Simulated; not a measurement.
The numbers below are computed, except where a source is named.
All-electron atom: Ra XIII in [Xe] 4f14 5d7.5 6p0.5 (fractional occupations, a model configuration).

Code: a radial shooting solver on a logarithmic mesh with Libxc functionals. Model: Dirac Kohn-Sham, PBE, spin-unpolarised, spherical densities, point nucleus; open shells fill j = l - 1/2 first.

Energy parts (eV):
total: -680520.13
kinetic: 816554.81
electron-nucleus: -1727161.92
Hartree: 241918.32
exchange-correlation: -11831.35

Orbitals (lengths in bohr, moments of r in powers of bohr; <r^-3> diverges for s and p1/2; r(max) is where P^2 peaks):
orbital,occ.,eigenvalue (eV),r(max),<1/r>,<r^4>,<r^-3>,small-component weight
1s1/2,2,-104219.9,0.008768,113.8,2.468e-07,-,1.15e-01
2s1/2,2,-19291.77,0.05186,28.49,0.00003426,-,2.69e-02
2p1/2,2,-18578.27,0.03743,28.40,0.00001987,-,2.70e-02
2p3/2,4,-15501.34,0.04586,21.65,0.00003508,30080,2.32e-02
3s1/2,2,-4929.089,0.1461,10.40,0.001224,-,9.16e-03
3p1/2,2,-4606.299,0.1356,10.30,0.001047,-,9.11e-03
3p3/2,4,-3905.645,0.1525,8.525,0.001587,7322,8.00e-03
3d3/2,4,-3388.134,0.1177,8.427,0.001018,1296,7.89e-03
3d5/2,6,-3242.888,0.1222,8.053,0.001149,1023,7.60e-03
4s1/2,2,-1352.779,0.3262,4.448,0.02548,-,3.26e-03
4p1/2,2,-1209.533,0.3227,4.336,0.02629,-,3.16e-03
4p3/2,4,-1030.822,0.3559,3.724,0.03857,1884,2.74e-03
4d3/2,4,-800.7719,0.3447,3.539,0.04173,309.4,2.53e-03
4d5/2,6,-767.5340,0.3544,3.409,0.04651,237.9,2.42e-03
4f5/2,6,-466.3599,0.3054,3.123,0.05430,56.73,2.08e-03
4f7/2,8,-458.0569,0.3097,3.074,0.05727,53.40,2.04e-03
5s1/2,2,-425.7593,0.6856,1.959,0.4725,-,1.02e-03
5p1/2,2,-371.6219,0.7085,1.852,0.5713,-,9.33e-04
5p3/2,4,-330.2792,0.7774,1.639,0.8164,438.2,8.05e-04
5d3/2,4,-249.5040,0.8445,1.444,1.299,61.04,6.50e-04
5d5/2,3.5,-243.0109,0.8662,1.402,1.427,46.95,6.24e-04
6s1/2,0,-188.0732,1.371,0.9654,6.463,-,3.53e-04
6p1/2,0.5,-168.2830,1.456,0.9035,8.315,-,3.20e-04
6p3/2,0,-156.3172,1.575,0.8285,10.97,130.2,2.88e-04
5f5/2,0,-154.7015,1.055,1.078,3.868,7.571,3.94e-04
5f7/2,0,-153.6187,1.067,1.067,4.001,7.175,3.88e-04

The highest occupied level is 6p1/2 at -168.28 eV. The configuration is held as typed, so some empty levels lie below it. Summed over all electrons, <r^2> = 19.83 bohr^2, which gives a Langevin (diamagnetic) susceptibility term of -15.7 x 10^-6 cm^3/mol.

The run behind this needed 0.18 s of wall time on one thread (processor not recorded).
